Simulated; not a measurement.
Ionisation ladder of plutonium, from Pu LXXXIX to Pu XCI. Each ion is in the ground configuration listed by NIST, and IE = E(next ion) - E(this ion). Calculated with a radial shooting solver on a logarithmic mesh with Libxc functionals: non-relativistic Kohn-Sham, TPSS, spin-polarised, spherical densities, point nucleus; open shells are filled with parallel spins first (spin-orbit coupling, left out, can overturn this in heavy ions); meta-GGA in the generalised Kohn-Sham scheme; relativity is left out, which matters for an element this heavy.

species,configuration,E (hartree),"IE, Delta-SCF (eV)",<r> HOMO (bohr),"IE, NIST (eV)",kind,error (eV)
Pu LXXXIX,[He] 2s2 2p2,-12950.7337,27721,0.0548,32800,theory,-5078.7
Pu XC,[He] 2s2 2p1,-11931.9937,28117,0.0546,33400,theory,-5282.6
Pu XCI,[He] 2s2,-10898.6966,28673,0.0649,34100,theory,-5427.3

Reference values: NIST Atomic Spectra Database (exp. = measured, semi-emp. = semi-empirical, theory = theoretical value adopted there). The ionisation energy per charge of the ion left behind rises most, in proportion, at Pu XCI ([He] 2s2), from 312.42 to 315.08 eV. Relativity is left out here, which matters for elements this heavy. Open shells are spherical and high-spin; term and fine-structure splittings are not resolved.

Run times: 4 timed runs behind this took 0.04 to 0.06 s of wall time each, on one thread (processor not recorded).
